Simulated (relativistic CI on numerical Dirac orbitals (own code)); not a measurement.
# Electric-dipole lines of Mc¹³⁺

Method of calculation: Dirac-Coulomb-Breit CI, orbitals from a KLI potential per configuration, a model potential for QED, unscaled Slater integrals (own radial code, finite nucleus).

CI space (outside the closed core [Xe] 4f14 5d10): 5f14 6s2 6p6 6d2, 5f14 6s2 6p6 6d 7s, 5f14 6s2 6p6 7s2, 5f14 6s2 6p6 6d 6f, 5f14 6s2 6p5 6d3, 5f14 6s2 6p6 6d 7p, 5f14 6s2 6p6 6f2, 5f14 6s2 6p6 7s 7p, 5f14 6s2 6p6 6f 7s, 5f14 6s2 6p6 5g2, 5f14 6s2 6p6 6d 6g, 5f14 6s2 6p6 5g 7s, 5f14 6s2 6p6 6d 5g, 5f14 6s2 6p6 7p2, 5f14 6s2 6p6 6d 7d, 5f14 6s2 6p5 6d2 6f, 5f14 6s2 6p6 6f 7p, 5f14 6s2 6p6 6d 8s, 5f14 6s2 6p6 5g 7p, 5f14 6s 6p6 6d3, 5f14 6s2 6p6 5g 6f, 5f14 6s2 6p6 6g2, 5f14 6s2 6p6 6g 7s, 5f14 6s2 6p5 6d2 7s, 5f13 6s2 6p6 6d3, 5f13 6s2 6p6 6d2 5g, 5f14 6s2 6p6 6d 8p, 5f14 6s2 6p6 6d 7f, 5f14 6s2 6p5 6d2 6g, 5f14 6s2 6p6 6g 7p. Double excitations out of closed p, d and f shells are left out; levels of such configurations are missing from the list, as are those of other unlisted configurations, and high levels can miss mixing partners. These lack a partner that the ground configuration has and come out too high: 5f14 6s2 6p5 6d2 6f, 5f14 6s2 6p5 6d2 7s, 5f13 6s2 6p6 6d2 5g, 5f14 6s2 6p5 6d2 6g.

| λ vac (nm) | Lower | Upper | A (s⁻¹) | gf | Branching (%) |
| --- | --- | --- | --- | --- | --- |
| 10.419 | 5f14 6s2 6p6 6d2 1G_4 [5] | 5f14 6s2 6p6 6d 7f 3H°_5 [385] | 2.28e+11 | 4.09e+00 | 91.7 |
| 10.577 | 5f14 6s2 6p6 6d2 3F_2 [1] | 5f13 6s2 6p6 6d3 3G°_3 [269] | 4.37e+11 | 5.13e+00 | 99.6 |
| 10.579 | 5f14 6s2 6p6 6d2 3F_3 [3] | 5f13 6s2 6p6 6d3 3G°_4 [340] | 2.44e+11 | 3.68e+00 | 97.3 |
| 13.498 | 5f14 6s2 6p6 6d2 3F_2 [1] | 5f14 6s2 6p5 6d2 7s 3G°_3 [137] | 2.84e+11 | 5.43e+00 | 98.5 |
| 13.564 | 5f14 6s2 6p6 6d2 3F_3 [3] | 5f14 6s2 6p5 6d2 7s 3G°_4 [165] | 2.30e+11 | 5.72e+00 | 99.4 |
| 13.576 | 5f14 6s2 6p6 6d2 3F_4 [7] | 5f14 6s2 6p5 6d2 7s 3G°_5 [203] | 2.24e+11 | 6.79e+00 | 99.6 |
| 13.632 | 5f14 6s2 6p6 6d2 1G_4 [5] | 5f14 6s2 6p5 6d2 7s 3H°_5 [174] | 1.40e+11 | 4.29e+00 | 100.0 |
| 13.634 | 5f14 6s2 6p6 6d2 3F_2 [1] | 5f14 6s2 6p5 6d2 7s 3F°_2 [134] | 1.95e+11 | 2.72e+00 | 95.1 |
| 15.521 | 5f14 6s2 6p6 6d 7s 3D_2 [11] | 5f14 6s2 6p5 6d2 7s 3F°_3 [223] | 7.19e+11 | 1.82e+01 | 89.6 |
| 15.602 | 5f14 6s2 6p6 6d 7s 3D_1 [10] | 5f14 6s2 6p5 6d2 7s 3F°_2 [221] | 6.19e+11 | 1.13e+01 | 88.3 |
| 15.696 | 5f14 6s2 6p6 6d2 3F_2 [1] | 5f14 6s2 6p6 6d 6f 3G°_3 [90] | 4.60e+11 | 1.19e+01 | 98.3 |
| 15.725 | 5f14 6s2 6p6 6d2 3F_3 [3] | 5f14 6s2 6p5 6d3 3F°_3 [114] | 2.25e+11 | 5.85e+00 | 47.8 |
| 15.789 | 5f14 6s2 6p6 6d2 3F_3 [3] | 5f14 6s2 6p6 6d 6f 3G°_4 [113] | 2.09e+11 | 7.04e+00 | 47.8 |
| 15.919 | 5f14 6s2 6p6 6d2 3P_2 [4] | 5f14 6s2 6p5 6d3 3D°_2 [117] | 2.99e+11 | 5.67e+00 | 67.2 |
| 16.021 | 5f14 6s2 6p6 6d2 3P_2 [4] | 5f14 6s2 6p5 6d3 3F°_3 [114] | 2.31e+11 | 6.22e+00 | 49.0 |
| 16.077 | 5f14 6s2 6p6 6d 7s 3D_3 [12] | 5f14 6s2 6p5 6d2 7s 3D°_3 [258] | 3.67e+11 | 9.95e+00 | 71.2 |
| 16.082 | 5f14 6s2 6p6 6d 7s 1D_2 [13] | 5f14 6s2 6p5 6d2 7s 1D°_2 [268] | 3.72e+11 | 7.22e+00 | 73.8 |
| 16.184 | 5f14 6s2 6p6 6d2 1G_4 [5] | 5f14 6s2 6p6 6d 6f 3G°_4 [113] | 2.24e+11 | 7.93e+00 | 51.3 |
| 16.262 | 5f14 6s2 6p6 6d2 1G_4 [5] | 5f14 6s2 6p6 6d 6f 3G°_5 [109] | 3.83e+11 | 1.67e+01 | 95.5 |
| 16.277 | 5f14 6s2 6p6 6d 7s 3D_3 [12] | 5f14 6s2 6p5 6d2 7s 3P°_2 [248] | 3.99e+11 | 7.92e+00 | 94.3 |
| 16.293 | 5f14 6s2 6p6 6d2 3F_2 [1] | 5f14 6s2 6p6 6d 6f 3F°_2 [73] | 1.39e+11 | 2.77e+00 | 96.1 |
| 16.395 | 5f14 6s2 6p6 6d2 1G_4 [5] | 5f14 6s2 6p5 6d3 1F°_3 [105] | 2.48e+11 | 6.98e+00 | 84.9 |
| 16.406 | 5f14 6s2 6p6 6d2 3F_4 [7] | 5f14 6s2 6p5 6d3 3D°_3 [130] | 2.13e+11 | 6.02e+00 | 69.1 |
| 16.582 | 5f14 6s2 6p6 6d2 3F_4 [7] | 5f14 6s2 6p5 6d3 3F°_4 [128] | 3.21e+11 | 1.19e+01 | 94.3 |
| 16.606 | 5f14 6s2 6p6 6d 7s 3D_2 [11] | 5f14 6s2 6p5 6d2 7s 3D°_2 [209] | 3.33e+11 | 6.87e+00 | 75.6 |
| 16.650 | 5f14 6s2 6p6 6d 7s 3D_3 [12] | 5f14 6s2 6p5 6d2 7s 3F°_4 [230] | 3.93e+11 | 1.47e+01 | 88.5 |
| 16.666 | 5f14 6s2 6p6 6d 7s 1D_2 [13] | 5f14 6s2 6p5 6d2 7s 1F°_3 [242] | 3.17e+11 | 9.23e+00 | 65.4 |
| 16.753 | 5f14 6s2 6p6 6d2 3F_3 [3] | 5f14 6s2 6p5 6d3 3F°_4 [98] | 1.43e+11 | 5.43e+00 | 67.2 |
| 17.398 | 5f14 6s2 6p6 6d2 3F_4 [7] | 5f14 6s2 6p6 6d 6f 1H°_5 [115] | 2.70e+11 | 1.35e+01 | 88.1 |
| 18.221 | 5f14 6s2 6p6 6d 7p 3F°_3 [17] | 5f14 6s2 6p6 6f 7p 3G_4 [344] | 2.09e+11 | 9.35e+00 | 82.5 |

Terms are leading LS components. Brackets give the number of a level in order of energy, since labels repeat. The list gives strong lines, with weight on those to low levels, without lines whose two gauges differ by over a factor of 2.5, among the lowest 400 of 2808 levels, so that lines to higher ones, which can be the strongest, are missing. Levels whose partners in the same complex of configurations lie outside the list can be far off, and so can their lines. Rates are taken at the computed energies, electric ones in the length gauge.

At this charge energies of transitions that change n are usually good to better than 1 %, and those within a shell (Δn = 0) to a few per cent. Terms inside the open d or f shell come out 10 to 20 % too wide with unscaled integrals. Levels and lines within the n = 5 or 6 shells can be off by up to 10 % or somewhat more, and those that change n by about 2 %, since core polarisation is missing.

LS names give the leading component of a level, which can be under half, so a name can repeat, a term be missing and a line seem to break the LS rules.

Cost: the calculation behind this took 6.4 s of wall time on one thread of Intel Xeon 6975P-C (Granite Rapids). The host was shared, so the time is rough.
